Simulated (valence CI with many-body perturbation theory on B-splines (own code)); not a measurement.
The numbers below are computed, except where a source is named.
**Cf LXXXV: what the settings do**

Method: configuration interaction combined with many-body perturbation theory (CI+MBPT): four valence electrons over a frozen Dirac-Fock core [Ne], radial functions for each j: 6 s, 6 p, 5 d, 3 f, 1 g, with the one-electron correlation potential Σ1 (screened to all orders), the two-electron term Σ2, the three-electron term Σ3, Breit, model QED; selected single and double excitations, second order for the rest, scaled by the run's own slope (own B-spline code, finite nucleus).

No measured spectrum was set against this ion. As an estimate, large intervals hold to a few tenths of a per cent, small ones and those within an open d or f shell to about a per cent.

The reference run has the lowest level (3s^2 3p1/2^2) J=0 and an ionisation energy of 13450.1 eV. Its largest variational space holds 9981 state functions.

Levels are named by their leading jj configuration (3d3/2^4 stands for four electrons in 3d with j = 3/2), which in mixed levels can hold well under half, so a name can repeat and another be missing.

```
                 Level  Reference (cm⁻¹)  Shift (cm⁻¹)
(3s^2 3p1/2 3p3/2) J=1          11534500         +1706
(3s^2 3p1/2 3p3/2) J=2          11631800        +12315
(3s 3p1/2^2 3p3/2) J=2          13742900        -10798
(3s 3p1/2^2 3p3/2) J=1          13999000        -12745
(3s^2 3p1/2 3d3/2) J=2          14071300        +11880
(3s^2 3p1/2 3d3/2) J=1          14674700         +3205
(3s 3p1/2^2 3d3/2) J=1          16336500        -22877
(3s 3p1/2^2 3d3/2) J=2          16428000        -14484
(3s^2 3p1/2 3d5/2) J=2          16697900          -338
(3s^2 3p1/2 3d5/2) J=3          16727100        +14945
(3s 3p1/2^2 3d5/2) J=3          18911200        -10611
(3s 3p1/2^2 3d5/2) J=2          19080900        -17673
```

The ionisation energy moves by +9.0 eV.

**Question.** Which of these changes was made?
A. highest l with Σ1, explicit Σ2 and valence Breit (higher l get mean screening factors) 3 → 0
B. screening of Σ1 on → off
C. QED terms on → off

**Answer.** A. highest l with Σ1, explicit Σ2 and valence Breit (higher l get mean screening factors) 3 → 0.

Cost: 4 timed runs behind this took 8.3 to 14 s of wall time each, on one thread of Arm Neoverse V1. The hosts were shared, so the times are rough.
